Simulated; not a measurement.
Reactions of CH6O4Si (`OC(O)(O)O[SiH3]`).

Calculated with an electronic-structure code (gas phase, PBE0-D4/def2-TZVP geometries, no zero-point term in ΔE). CBS: MP2 limit from def2 TZ/QZ plus the TZ coupled-cluster correction, frozen cores. This one scheme is used for every species. DFT in def2-TZVPP. Elements past krypton have def2 core potentials. For Se, Te outer-core shells are correlated without core-valence functions, which leaves a few kJ/mol of doubt a bond. Scalar relativity is left out up to krypton. One conformer a species, not always the lowest.

| reaction | PBE0-D4 (kJ/mol) | PBE-D4 (kJ/mol) |
| --- | --- | --- |
| `OC(O)(O)O[SiH3]` + `N[SiH2][SeH]` → `N[SiH2][Se][SiH3]` + `OC(O)(O)O` | 2 | 1 |
| `OC(O)(O)O[SiH3]` + `[BH2][AlH][SiH3]` → `[SiH3][BH][AlH][SiH3]` + `OC(O)(O)O` | 67 | 60 |
| `OC(O)(O)O[SiH3]` + H₂Te → `[SiH3][TeH]` + `OC(O)(O)O` | 10 | 8 |
| `OC(O)(O)O[SiH3]` + `C=C[Si](N)(O)Cl` → `C=C[Si](N)(Cl)O[SiH3]` + `OC(O)(O)O` | -28 | -24 |
| `OC(O)(O)O[SiH3]` + HCl → `OC(O)(O)Cl` + `O[SiH3]` | 20 | 10 |
| `OC(O)(O)O[SiH3]` + CH₃SH → `[SiH3]CS` + `OC(O)(O)O` | 77 | 73 |
| `OC(O)(O)O[SiH3]` + CH₄ → `CC(O)(O)O` + `O[SiH3]` | 18 | 17 |

Problem. Give the CCSD(T)/CBS values in the same order. (Estimate.)

Solution. Computed: 13, 84, 20, -27, 27, 85, 11 kJ/mol.

Largest T1 diagnostic: 0.014, for `[SiH3][BH][AlH][SiH3]`.

Wall times of runs on species here: PBE0-D4/def2-TZVP vibrational analysis (11 runs), 1.5 s to 2.5 min each. They ran on 2 to 4 threads of various AMD EPYC, Arm Neoverse and Intel Xeon processors (where recorded). Some shared hosts; development build.
